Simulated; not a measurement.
`C=[CH][SnH2][CH3]` + HBr → `C=[CH][SnH2][Br]` + CH₄ at 700 K and 1 bar (ligand exchange at the Sn–C bond).

Gas-phase electronic energies from the program, PBE0-D4/def2-TZVP geometries. CCSD(T)/CBS adds triple-zeta CCSD(T) − MP2 to the extrapolated MP2 energy (def2 sets, frozen cores). This one scheme is used for every species. Elements past krypton have def2 core potentials. For Br, Sn outer-core shells are correlated without core-valence functions, which leaves a few kJ/mol of doubt a bond. Scalar relativity is left out up to krypton. Each species was taken in one conformer, which may not be the lowest.

```
            species  CCSD(T)/CBS energy (Eh)  H − E (kJ/mol)  S (J/(mol·K))
`C=[CH][SnH2][CH3]`               -332.95755           322.9          483.2
                HBr              -2573.91920            36.5          223.7
 `C=[CH][SnH2][Br]`              -2866.46631           218.9          463.2
                CH₄                -40.46206           145.9          224.0
```

H − E and S are ideal-gas, rigid-rotor, harmonic terms from PBE0-D4/def2-TZVP, for one conformer and one mirror image of each species. 1 Eh = 2625.50 kJ/mol, R = 8.31446 J/(mol·K).

By hand: ΔE, ΔH, ΔS and ΔG.

ΔE = (-2866.46631) + (-40.46206) − (-332.95755) − (-2573.91920) = -0.05162 Eh = -135.5 kJ/mol. Δ(H − E) = 218.9 + 145.9 − 322.9 − 36.5 = 5.4, so ΔH = -130.1 kJ/mol. ΔS = 463.2 + 224.0 − 483.2 − 223.7 = -19.7 J/(mol·K). ΔG = -130.1 − 700 × (-19.7)/1000 = -116.3 kJ/mol.

By hand: the equilibrium constant, and the temperature at which ΔG would vanish if ΔH and ΔS stayed fixed.

log₁₀ K = −ΔG/(RT ln 10) = 8.7. ΔG = 0 at ΔH/ΔS = 6604 K, far beyond where these terms or the molecules hold.

ΔH outweighs TΔS. A doubt of 5 kJ/mol in ΔE shifts log₁₀ K by 0.4 here. Other conformers and mirror images would add mixing entropy, several J/(mol·K) or more a flexible species. These are equilibria of isolated gas molecules and say nothing of rates. Largest T1 diagnostic: 0.012 (customary marks: 0.02 for closed shells, 0.045 for open ones).

Wall times of runs on species here (2 to 12 atoms): PBE0-D4/def2-TZVP relaxation (4 runs), 0.85 to 94 s each; PBE0-D4/def2-TZVP vibrational analysis (4 runs), 1.7 s to 2.6 min each. They ran on 2 to 4 threads of AMD EPYC 7R13 or Intel Xeon Platinum 8581C (where recorded). Some hosts were shared with other jobs. The program was a development build.
